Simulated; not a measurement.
Trial structure: Mg2O2, start arrangement: linear chain, atoms in the order Mg-O-Mg-O; pre-relaxed with PBE0-D3(BJ)/def2-TZVP. The geometry shown is the pre-relaxed one.

```xyz
4

Mg     0.0430    -0.0028    -2.6796
O     -0.0693     0.0044    -0.9214
Mg     0.0106    -0.0007     0.8999
O      0.0157    -0.0010     2.7010
```
Charge 0, spin multiplicity 1.

Calculation: frozen-core MP2/def2-TZVP, restricted.

Convergence was not reached. Cause: geometry relaxation stalled after 51 steps at max|allowed force component| = 7.96e-1 eV/Å: a line search along the steepest descent rejected every trial down to a displacement of 9.8e-6 Å, where the energy changed by +2.34e-2 eV against the -1.45e-5 eV the forces predict. The energy disagrees with the forces at that scale, which further steps cannot mend.

It made 51 energy evaluations.
